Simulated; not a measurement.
Cm IV, configuration [Rn] 5f7. Method: non-relativistic Kohn-Sham, LDA (Slater exchange, Perdew-Wang correlation), spin-polarised, spherical densities, point nucleus; open shells are filled with parallel spins first (spin-orbit coupling, left out, can overturn this in heavy ions); relativity is left out, which matters for an element this heavy; computed with a radial shooting solver on a logarithmic mesh with Libxc functionals.

Unscreened Slater integrals over Kohn-Sham orbitals (hartree). They are taken over the spin-up orbitals.

| integral | value |
|---|---|
| F0(5f,5f) | 0.82551 |
| F2(5f,5f) | 0.41470 |
| F4(5f,5f) | 0.27219 |
| F6(5f,5f) | 0.20034 |
| F0(5f,6p) | 0.60515 |
| F2(5f,6p) | 0.25013 |
| G2(5f,6p) | 0.13891 |
| G4(5f,6p) | 0.10677 |
| F0(5f,6s) | 0.65337 |
| G3(5f,6s) | 0.15171 |
| F0(5f,5d) | 0.93934 |
| F2(5f,5d) | 0.46052 |
| F4(5f,5d) | 0.30120 |
| G1(5f,5d) | 0.55957 |
| G3(5f,5d) | 0.34766 |
| G5(5f,5d) | 0.24872 |
| F0(6p,6p) | 0.52146 |
| F2(6p,6p) | 0.28677 |
| F0(6p,6s) | 0.54707 |
| G1(6p,6s) | 0.37763 |
| F0(6p,5d) | 0.63967 |
| F2(6p,5d) | 0.20163 |
| G1(6p,5d) | 0.051370 |
| G3(6p,5d) | 0.051470 |
| F0(6s,6s) | 0.57820 |
| F0(6s,5d) | 0.69776 |
| G2(6s,5d) | 0.073157 |
| F0(5d,5d) | 1.1150 |
| F2(5d,5d) | 0.59124 |
| F4(5d,5d) | 0.40366 |

Derived for the open shells (J is the average intra-shell exchange parameter used in DFT+U). 5f: F4/F2 = 0.656, F6/F2 = 0.483, J = (286 F2 + 195 F4 + 250 F6)/6435 = 0.03446 hartree.

Timing: the run behind this needed 0.32 s on one thread (processor not recorded).
